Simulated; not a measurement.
Calculation: the program with frozen-core CCSD(T)/cc-pVTZ // PBE-D3(BJ)/def2-TZVP.

Input:
```yaml
crystal:
  periodic: [false, false, false]
  atoms:
    - { symbol: C, position_ang: [-1.38271, 0.104303, -0.026291] }
    - { symbol: B, position_ang: [0.060283, 0.024871, 0.565138] }
    - { symbol: C, position_ang: [1.346451, -0.118071, -0.308822] }
    - { symbol: H, position_ang: [-2.047389, 0.795042, 0.514389] }
    - { symbol: H, position_ang: [-1.8267, -0.899323, 0.139226] }
    - { symbol: H, position_ang: [-1.438078, 0.300349, -1.107095] }
    - { symbol: H, position_ang: [0.189264, 0.076388, 1.767772] }
    - { symbol: H, position_ang: [1.812768, 0.889026, -0.319478] }
    - { symbol: H, position_ang: [2.112187, -0.773684, 0.133278] }
    - { symbol: H, position_ang: [1.173925, -0.398901, -1.358116] }
basis:
  gaussian: { orbitals: cc-pVTZ }
correlation:
  method: ccsd_t
```

Output:

```
Functional definition: HF
1040 factors; integrals over basis functions are off by at most 1.1e-3 eV
mean field evaluation 1: about -2841.5875 eV, gradient 3.2e1 eV
mean field evaluation 2: about -2841.5859 eV, gradient 3.2e1 eV
mean field evaluation 4: about -2844.4066 eV, gradient 2.7e0 eV
mean field evaluation 8: about -2844.4414 eV, gradient 6.8e-2 eV
mean field evaluation 16: about -2844.4444 eV, gradient 3.3e-1 eV
mean field -2844.44138350 eV, -104.5312928119 hartree, gradient 4.7e-6 eV, S^2 0.000000; 0 other end points of the search recorded, 0 dependent functions left out
3 core orbitals not correlated
reference -2844.44138350 eV, -104.5312928119 hartree; 9, 9 occupied and 176, 176 virtual orbitals, 1040 factors
second order -12.63092511 eV of doubles, -0.00000000 eV of singles
cycle   1  -13.40398292 eV  change   -7.7e-1 eV  update   6.8e-2
cycle   2  -13.73210102 eV  change   -3.3e-1 eV  update   2.0e-2
cycle   3  -13.77143482 eV  change   -3.9e-2 eV  update   7.0e-3
cycle   4  -13.76901585 eV  change    2.4e-3 eV  update   1.7e-3
cycle   5  -13.76880237 eV  change    2.1e-4 eV  update   6.1e-4
cycle   6  -13.76869026 eV  change    1.1e-4 eV  update   1.8e-4
cycle   7  -13.76865641 eV  change    3.4e-5 eV  update   5.0e-5
cycle   8  -13.76865691 eV  change   -5.0e-7 eV  update   1.6e-5
perturbative correction -0.48644284 eV, -0.0178764446 hartree
Total energy: -2858.69648325 eV, -105.0551580652 hartree
```

Cost: very roughly 50 core-seconds.
